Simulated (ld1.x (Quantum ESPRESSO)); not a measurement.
Transferability test, PAW potential for holmium (Ho)

```
Element                 : holmium
Generator               : ld1.x (Quantum ESPRESSO) 7.5
Type                    : PAW
Functional              : PBE
Relativity              : scalar-relativistic
Frozen core             : [Kr] 4d10
Valence charge          : 21
Reference configuration : 4f11 5s2 5p6 5d0.5 6s1.5 6p0
Partial waves           : 5s (bound): rcut 1.66, rcutus 1.76 bohr; 6s (bound): rcut 1.66, rcutus 1.76 bohr; 5p (bound): rcut 2.02, rcutus 2.22 bohr; 6p (bound, empty): rcut 2.02, rcutus 2.22 bohr; 5d (bound): rcut 3.38, rcutus 3.58 bohr; 5d channel at 1.1 Ry: rcut 3.38, rcutus 3.58 bohr; 4f (bound): rcut 0.96, rcutus 1.22 bohr; 4f channel at 1.85 Ry: rcut 0.96, rcutus 1.22 bohr
Local potential         : all-electron potential smoothed inside 1.56 bohr (lloc = -1)
Core correction         : Bessel-smoothed model core inside 0.55 bohr
Augmentation charge     : PSQ, inside the norm-conserving radii
```

Energies are relative to the spin-unpolarised reference configuration 4f11 5s2 5p6 5d0.5 6s1.5 6p0; without spin polarisation the order of configurations can differ from experiment.

Its overlap operator is not positive definite in a basis up to 400 Ry (lowest eigenvalue p -0.02), so the file is unfit for use: the generalised eigenproblem breaks down once the basis is large enough, and its test numbers describe a broken file.

```
     valence configuration  charge  ΔE all-electron (eV)  error AE − PS (meV)
  4f11 5s2 5p6 5d0 6s2 6p0       0                -1.385                 +3.3
  4f11 5s2 5p6 5d0 6s1 6p0      +1                 4.923                 -0.8
  4f11 5s2 5p6 5d0 6s0 6p0      +2                16.734                 -7.7
4f11 5s2 5p6 5d0 6s1.5 6p0    +0.5                 1.123                 +1.6
   4f9 5s2 5p6 5d0 6s0 6p0      +4                87.900                  -17
  4f11 5s2 5p6 5d1 6s1 6p0       0                 1.403                 +0.7
  4f11 5s2 5p6 5d0 6s1 6p1       0                 1.347                 +0.8
```

Levels in the configuration 4f9 5s2 5p6 5d0 6s0 6p0:

```tsv
level	all-electron (eV)	pseudo (eV)
4f	-55.641	-55.762
5s	-97.252	-97.165
5p	-70.424	-70.394
```

The ghost test of this file was not conclusive.

Run time: the calculation behind this took 3.2 s (wall time) on one thread (processor not recorded).
